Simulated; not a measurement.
Question: Species: Lr75+. Configuration: [Ar] 3d9 7s1 (not the ground configuration). Method: Dirac Kohn-Sham, PBE, spin-unpolarised, spherical densities, finite nucleus; open shells are shared between the two j in proportion to 2j + 1; Fermi nuclear charge, rms radius 5.95 fm (estimated from 0.836 A^(1/3) + 0.57 fm); computed with a radial shooting solver on a logarithmic mesh with Libxc functionals.

Spin-orbit splittings of the eigenvalues, e(l+1/2) - e(l-1/2), with zeta = 2 splitting/(2l+1) and mean radii in bohr:

| shell | occ. | splitting (eV) | zeta (eV) | <r> j=l-1/2 | <r> j=l+1/2 |
|---|---|---|---|---|---|
| 2p | 6 | 6880 | 4586 | 0.03720 | 0.04895 |
| 3p | 6 | ? | ? | 0.1120 | 0.1313 |
| 3d | 9 | 332.6 | 133.0 | 0.1120 | 0.1175 |

Estimate the 3p splitting.

Answer: 1724 eV (zeta = 1150 eV).

Cost: the run behind this took 0.06 s on one thread (processor not recorded).
